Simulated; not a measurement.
The numbers below are computed, except where a source is named.
Species: the fermium ion Fm+. Configuration: [Rn] 5f12 7s1 (the NIST ground configuration).

Level of theory: Dirac Kohn-Sham, LDA (Slater exchange, Perdew-Wang correlation), spin-unpolarised, spherical densities, point nucleus; open shells are shared between the two j in proportion to 2j + 1 (a radial shooting solver on a logarithmic mesh with Libxc functionals).

Energy parts (eV):
| part | energy |
|---|---|
| total | -949837.38 |
| kinetic | 1231488.65 |
| electron-nucleus | -2515838.20 |
| Hartree | 349322.23 |
| exchange-correlation | -14810.06 |

Orbitals (lengths in bohr, moments of r in powers of bohr):
orbital,occ.,eigenvalue (eV),<1/r>,small-component weight
1s1/2,2,-142471.1,144.9,1.56e-01
2s1/2,2,-27494.20,37.33,3.74e-02
2p1/2,2,-26570.86,37.14,3.75e-02
2p3/2,4,-20720.60,25.11,3.05e-02
3s1/2,2,-7121.839,13.40,1.30e-02
3p1/2,2,-6704.359,13.27,1.29e-02
3p3/2,4,-5326.930,10.07,1.08e-02
3d3/2,4,-4692.311,9.976,1.07e-02
3d5/2,6,-4428.007,9.395,1.03e-02
4s1/2,2,-1901.940,5.742,4.86e-03
4p1/2,2,-1709.947,5.619,4.76e-03
4p3/2,4,-1335.756,4.520,3.95e-03
4d3/2,4,-1038.803,4.350,3.73e-03
4d5/2,6,-972.5068,4.144,3.55e-03
4f5/2,6,-580.7707,3.908,3.21e-03
4f7/2,8,-562.3525,3.831,3.13e-03
5s1/2,2,-441.9246,2.610,1.70e-03
5p1/2,2,-362.8566,2.493,1.59e-03
5p3/2,4,-265.3259,2.069,1.28e-03
5d3/2,4,-151.3123,1.850,1.06e-03
5d5/2,6,-136.9380,1.766,9.94e-04
6s1/2,2,-66.9154,1.078,4.06e-04
6p1/2,2,-43.5670,0.9521,3.22e-04
6p3/2,4,-28.8163,0.7635,2.18e-04
5f5/2,5.14286,-12.9816,1.230,5.22e-04
5f7/2,6.85714,-11.0162,1.186,4.90e-04
7s1/2,1,-9.8999,0.3626,4.88e-05

The highest occupied level is 7s1/2 at -9.900 eV. Summed over all electrons, <r^2> = 66.96 bohr^2, which gives a Langevin (diamagnetic) susceptibility term of -53 x 10^-6 cm^3/mol.

Time and hardware: the run behind this needed 0.17 s of wall time on one thread (processor not recorded).
